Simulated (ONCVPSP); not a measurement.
**Before and after: ONCV potential for americium (Am)**

Am (Z = 95), optimised norm-conserving Vanderbilt (ONCV), made with ONCVPSP 4.0.1 (revPBE, scalar-relativistic). Core [Xe] 4f14 5d10, reference 5f7 6s2 6p6 7s2. Waves: 6s+7s: rc 2.00 bohr, ncon 4, nbas 8, qcut 6.1 1/bohr, 2 projectors; 6p: rc 2.30 bohr, ncon 3, nbas 6, qcut 6.8 1/bohr, 1 projector; d scattering state at 0.26 Ha: rc 2.40 bohr, ncon 5, nbas 10, qcut 4.1 1/bohr, 3 projectors, debl 1.6 Ha; 5f: rc 1.30 bohr, ncon 3, nbas 7, qcut 10.8 1/bohr, local. Local part: the f channel. Core correction: Teter function, fcfact 2, rcfact 1.1.

In the d channel the program set the typed energies aside and used 0.050, 1.650, 3.250 Ha.

Change: f: qcut 7.1.

Cutoffs: the cutoffs (Ha) at which the residual kinetic energy of the hardest occupied pseudo-wave falls to 1 and 0.1 mHa per electron; they do not see the model core or the augmentation charge, which bear on the density cutoff. Errors are all-electron minus pseudo energies relative to the spin-unpolarised reference configuration.

Q: What does the change do?

A: The bound ghost in p, s disappears; the lowest positive-energy flag moves from d at 137.5 eV to p at 31.4 eV; of the 3 tests that both files solve, the error grows in 1 and shrinks in 0 by more than 15 % and 0.3 meV (median size 4.5 → 11.8 meV); the range in which the f phases agree narrows (upper end 4.1 → 2.3).

| quantity | base | changed |
| --- | --- | --- |
| cutoffs, loose and tight | 51 Ha, 58 Ha | not determined |
| bound ghosts | s, p | none |
| GHOST(+) flags under 300 eV | d at 137.5 eV | p at 31.4 eV, d at 187.0 eV |
| tests with a reliable result | 3 of 4 | 3 of 4 |
| error for 5f7 6s2 6p6 7s1, meV [ΔE 6.29 eV] | -4.5 | -4.5 |
| error for 5f7 6s2 6p6 7s0, meV [ΔE 18.03 eV] | -12 | -12 |
| error for 5f6 6s2 6p6 6d1 7s2, meV [ΔE 2.68 eV] | +2.1 | +41 |
| s: phases at 2.03 bohr within 0.05 rad from the reference energy up to (Ha; the scan ends near 5) | to the end of the scan | to the end of the scan |
| p: phases at 2.34 bohr within 0.05 rad from the reference energy up to (Ha; the scan ends near 5) | 1.0 | 0.3 |
| d: phases at 2.44 bohr within 0.05 rad from the reference energy up to (Ha; the scan ends near 5) | to the end of the scan | to the end of the scan |
| f: phases at 1.32 bohr within 0.05 rad from the reference energy up to (Ha; the scan ends near 5) | 4.1 | 2.3 |
| rms error of d²Exc/dni dnj with the model core, mHa | 3.28 | 3.37 |

 A true bound ghost makes a file unfit for plane-wave use even where its test errors are small: the radial tests pick states by their node count and pass the ghost by.

The phases are scanned on a grid, which can step over a narrow ghost, so a range of agreement may be shorter than given.

Timing: of two timed runs behind this, the shorter took 4.7 s of wall time and the longer 4.8 s, on one thread (processor not recorded).
